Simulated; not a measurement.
## Nudged elastic band run: CH6OZn

input.yaml

```yaml
crystal:
  periodic: [false, false, false]
  atoms:
    - { symbol: Zn, position_ang: [-0.360342, 0.069647, -0.25114] }
    - { symbol: O, position_ang: [-0.27733, 0.244705, 1.530487] }
    - { symbol: H, position_ang: [-0.477882, -0.439646, 2.146595] }
    - { symbol: C, position_ang: [-0.432358, -0.034832, -2.227858] }
    - { symbol: H, position_ang: [-0.112358, -1.017028, -2.584455] }
    - { symbol: H, position_ang: [-1.446608, 0.140015, -2.59528] }
    - { symbol: H, position_ang: [0.221212, 0.71353, -2.682911] }
    - { symbol: H, position_ang: [2.922623, 0.116429, 2.249855] }
    - { symbol: H, position_ang: [2.188843, 0.20278, 2.128105] }
basis:
  gaussian: { orbitals: def2-SVP }
hamiltonian:
  xc: hf
neb:
  order_check: false
  images: 7
  f_tol: 0.03
  max_iterations: 60
  final_atoms:
    - { symbol: Zn, position_ang: [1.27895016, 0.29580742, -0.32377964] }
    - { symbol: O, position_ang: [0.04628967, -0.19158185, 1.53709025] }
    - { symbol: H, position_ang: [-0.86546969, -0.44157489, 1.58018409] }
    - { symbol: C, position_ang: [-0.10844998, 0.01112384, -1.76076638] }
    - { symbol: H, position_ang: [-0.30307827, -1.05497949, -1.92946852] }
    - { symbol: H, position_ang: [-1.06773495, 0.47278728, -1.49708568] }
    - { symbol: H, position_ang: [0.19664741, 0.43469007, -2.72319666] }
    - { symbol: H, position_ang: [2.66483679, 0.62830245, 0.40958643] }
    - { symbol: H, position_ang: [0.38380886, -0.15897482, 2.42083411] }
  initial_path:
    images:
      - { positions_ang: [[-0.360342, 0.069647, -0.25114], [-0.27733, 0.244705, 1.530487], [-0.477882, -0.439646, 2.146595], [-0.432358, -0.034832, -2.227858], [-0.112358, -1.017028, -2.584455], [-1.446608, 0.140015, -2.59528], [0.221212, 0.71353, -2.682911], [2.922623, 0.116429, 2.249855], [2.188843, 0.20278, 2.128105]] }
      - { positions_ang: [[-0.26673877, 0.05150746, -0.18511374], [-0.17566689, 0.18560501, 1.68532271], [-0.54732768, -0.40145593, 2.24412263], [-0.34740941, -0.0294462, -2.16192705], [-0.03814604, -1.01738766, -2.52455239], [-1.36709352, 0.16227302, -2.5166035], [0.31753615, 0.72107939, -2.60639717], [2.64396125, 0.13399176, 1.81383652], [2.00668492, 0.18943316, 1.96470998]] }
      - { positions_ang: [[-0.17313554, 0.03336791, -0.11908748], [-0.07400379, 0.12650502, 1.84015843], [-0.61677336, -0.36326585, 2.34165026], [-0.26246082, -0.0240604, -2.0959961], [0.03606591, -1.01774733, -2.46464977], [-1.28757904, 0.18453104, -2.43792701], [0.4138603, 0.72862878, -2.52988333], [2.36529949, 0.15155452, 1.37781804], [1.82452684, 0.17608631, 1.80131497]] }
      - { positions_ang: [[-0.0795323, 0.01522837, -0.05306123], [0.02765932, 0.06740503, 1.99499414], [-0.68621905, -0.32507578, 2.4391779], [-0.17751222, -0.0186746, -2.03006515], [0.11027787, -1.01810699, -2.40474716], [-1.20806456, 0.20678907, -2.35925051], [0.51018445, 0.73617816, -2.4533695], [2.08663774, 0.16911728, 0.94179955], [1.64236876, 0.16273947, 1.63791995]] }
      - { positions_ang: [[0.01407093, -0.00291118, 0.01296503], [0.12932242, 0.00830504, 2.14982986], [-0.75566473, -0.28688571, 2.53670553], [-0.09256363, -0.0132888, -1.9641342], [0.18448982, -1.01846665, -2.34484454], [-1.12855008, 0.22904709, -2.28057401], [0.60650859, 0.74372755, -2.37685567], [1.80797598, 0.18668003, 0.50578107], [1.46021069, 0.14939263, 1.47452494]] }
      - { positions_ang: [[0.33029074, 0.07176847, -0.07122114], [0.10856424, -0.04166669, 1.99664495], [-0.78311597, -0.325558, 2.29757517], [-0.09653522, -0.00718564, -1.91329225], [0.0625978, -1.02759486, -2.24100054], [-1.1133463, 0.28998214, -2.08470193], [0.5040433, 0.66646818, -2.46344091], [2.02219118, 0.29708564, 0.48173241], [1.19111023, 0.07230077, 1.71110223]] }
      - { positions_ang: [[0.64651055, 0.14644812, -0.15540731], [0.08780605, -0.09163841, 1.84346005], [-0.81056721, -0.3642303, 2.05844481], [-0.1005068, -0.00108248, -1.86245029], [-0.05929422, -1.03672307, -2.13715653], [-1.09814251, 0.35091718, -1.88882985], [0.401578, 0.58920881, -2.55002616], [2.23640639, 0.40749124, 0.45768375], [0.92200977, -0.00479109, 1.94767952]] }
      - { positions_ang: [[0.96273035, 0.22112777, -0.23959347], [0.06704786, -0.14161013, 1.69027515], [-0.83801845, -0.40290259, 1.81931445], [-0.10447839, 0.00502068, -1.81160833], [-0.18118625, -1.04585128, -2.03331252], [-1.08293873, 0.41185223, -1.69295777], [0.29911271, 0.51194944, -2.63661141], [2.45062159, 0.51789685, 0.43363509], [0.65290931, -0.08188296, 2.18425682]] }
      - { positions_ang: [[1.27895016, 0.29580742, -0.32377964], [0.04628967, -0.19158185, 1.53709025], [-0.86546969, -0.44157489, 1.58018409], [-0.10844998, 0.01112384, -1.76076638], [-0.30307827, -1.05497949, -1.92946852], [-1.06773495, 0.47278728, -1.49708568], [0.19664741, 0.43469007, -2.72319666], [2.66483679, 0.62830245, 0.40958643], [0.38380886, -0.15897482, 2.42083411]] }
```

Run as:

```bash
$ dft run input.yaml --threads 1 --pin off --max-ram 2048MiB --backend cpu --events-out ev --progress --plain --runs-dir out
```

Output, in part (warnings, iteration lines, the closing report on the highest movable image, with atoms numbered from 0):

```
NEB end point (image 0): max|allowed force component| = 5.607e-3 eV/Å (the criterion of neb.relax_end_points is 1.000e-2)
NEB end point (image 8): max|allowed force component| = 2.070e-2 eV/Å (the criterion of neb.relax_end_points is 1.000e-2)
NEB iter   1: max|band force component| = 1.591e1 eV/Å  barrier→ = 2.2554 eV  barrier← = 2.5306 eV  Δτ_max = 0.2000 Å  (312 SCF iters)
NEB iter   2: max|band force component| = 2.990e0 eV/Å  barrier→ = 1.2220 eV  barrier← = 1.4972 eV  Δτ_max = 0.2000 Å  (242 SCF iters)
NEB iter   3: max|band force component| = 2.169e0 eV/Å  barrier→ = 1.0126 eV  barrier← = 1.2878 eV  Δτ_max = 0.2000 Å  (243 SCF iters)
NEB iter   4: max|band force component| = 2.576e0 eV/Å  barrier→ = 1.0524 eV  barrier← = 1.3275 eV  Δτ_max = 0.0991 Å  (241 SCF iters)
NEB iter   5: max|band force component| = 1.210e0 eV/Å  barrier→ = 0.8813 eV  barrier← = 1.1564 eV  Δτ_max = 0.1914 Å  (242 SCF iters)
NEB iter   6: max|band force component| = 1.256e0 eV/Å  barrier→ = 0.7905 eV  barrier← = 1.0656 eV  Δτ_max = 0.1010 Å  (244 SCF iters)
NEB iter   7: max|band force component| = 1.046e0 eV/Å  barrier→ = 0.7284 eV  barrier← = 1.0035 eV  CI = image 4  Δτ_max = 0.1981 Å  (243 SCF iters)
NEB iter   8: max|band force component| = 9.974e-1 eV/Å  barrier→ = 0.9532 eV  barrier← = 1.2283 eV  CI = image 4  Δτ_max = 0.2000 Å  (241 SCF iters)
NEB iter   9: max|band force component| = 2.308e0 eV/Å  barrier→ = 1.1916 eV  barrier← = 1.4667 eV  CI = image 4  Δτ_max = 0.1008 Å  (243 SCF iters)
NEB iter  10: max|band force component| = 6.685e-1 eV/Å  barrier→ = 1.2576 eV  barrier← = 1.5327 eV  CI = image 4  Δτ_max = 0.1926 Å  (242 SCF iters)
NEB iter  11: max|band force component| = 3.736e-1 eV/Å  barrier→ = 1.2364 eV  barrier← = 1.5116 eV  CI = image 4  Δτ_max = 0.0621 Å  (244 SCF iters)
NEB iter  12: max|band force component| = 4.593e-1 eV/Å  barrier→ = 1.2259 eV  barrier← = 1.5011 eV  CI = image 4  Δτ_max = 0.0309 Å  (246 SCF iters)
NEB iter  13: max|band force component| = 9.292e-2 eV/Å  barrier→ = 1.2239 eV  barrier← = 1.4990 eV  CI = image 4  Δτ_max = 0.0452 Å  (248 SCF iters)
NEB iter  14: max|band force component| = 1.278e-1 eV/Å  barrier→ = 1.2216 eV  barrier← = 1.4967 eV  CI = image 4  Δτ_max = 0.0228 Å  (247 SCF iters)
NEB iter  15: max|band force component| = 1.488e-1 eV/Å  barrier→ = 1.2195 eV  barrier← = 1.4946 eV  CI = image 4  Δτ_max = 0.0114 Å  (252 SCF iters)
NEB iter  16: max|band force component| = 7.909e-2 eV/Å  barrier→ = 1.2187 eV  barrier← = 1.4938 eV  CI = image 4  Δτ_max = 0.0228 Å  (252 SCF iters)
NEB iter  17: max|band force component| = 7.695e-2 eV/Å  barrier→ = 1.2170 eV  barrier← = 1.4921 eV  CI = image 4  Δτ_max = 0.0456 Å  (252 SCF iters)
NEB iter  18: max|band force component| = 6.281e-2 eV/Å  barrier→ = 1.2146 eV  barrier← = 1.4897 eV  CI = image 4  Δτ_max = 0.0640 Å  (247 SCF iters)
NEB iter  19: max|band force component| = 3.721e-2 eV/Å  barrier→ = 1.2129 eV  barrier← = 1.4880 eV  CI = image 4  Δτ_max = 0.0380 Å  (248 SCF iters)
NEB iter  20: max|band force component| = 1.985e-2 eV/Å  barrier→ = 1.2118 eV  barrier← = 1.4869 eV  CI = image 4  Δτ_max = 0.0000 Å  (562 SCF iters)
Total energy: -51527.99763370 eV, -1893.6189861072 hartree
Atom 0 at     0.388202     0.108645    -0.077725 Å, force     0.008418     0.000584    -0.004798 eV/Å
Atom 1 at    -0.039356     0.044695     1.826793 Å, force    -0.002557     0.012318     0.007762 eV/Å
Atom 2 at    -0.440223    -0.578975     2.414181 Å, force     0.003931    -0.009274    -0.001862 eV/Å
Atom 3 at    -0.130505    -0.024767    -2.000871 Å, force    -0.001169     0.000329     0.001469 eV/Å
Atom 4 at    -0.191187    -1.068447    -2.321199 Å, force     0.000496    -0.000675     0.000527 eV/Å
Atom 5 at    -1.107595     0.432754    -2.176598 Å, force     0.000306    -0.000642    -0.000479 eV/Å
Atom 6 at     0.596002     0.477736    -2.643788 Å, force     0.001021     0.001071     0.000168 eV/Å
Atom 7 at     1.957244     0.392643     1.034707 Å, force    -0.012135    -0.008633    -0.004499 eV/Å
Atom 8 at     1.193218     0.211316     1.657897 Å, force     0.001689     0.004922     0.001711 eV/Å
Dipole moment:    -0.163157    -0.247276     0.088046 e Å
```

The forces met the threshold. A vibrational analysis at the climbing image gives one clearly imaginary mode, 1690i cm⁻¹, and a faint second one (17i cm⁻¹) that may be numerical noise or a soft torsion: probably a first-order saddle point. The orbitals stay closed-shell, which can raise the energy where a bond breaks towards radicals; this wasn't checked here.

Final band (atoms are numbered from 1 in the order of the input):

```
image  path coordinate (Å)  energy (kcal/mol)  H8–H9 (Å)  Zn1–H8 (Å)  O2–H9 (Å)
    0                 0.00                0.0       0.75        4.13       2.54
    1                 0.77                0.1       0.75        3.85       2.55
    2                 1.55                0.5       0.75        3.35       2.47
    3                 2.32                5.9       0.76        2.54       1.96
    4                 3.10               27.9       1.00        1.94       1.26
    5                 3.74                2.6       1.70        1.66       0.96
    6                 4.39               -3.9       2.29        1.61       0.95
    7                 5.03               -5.8       2.74        1.61       0.95
    8                 5.68               -6.3       3.14        1.60       0.95
```

Time of the run: 4.1 min on 1 thread of Arm Neoverse V1, on a shared host, peak memory 0.17 GiB.
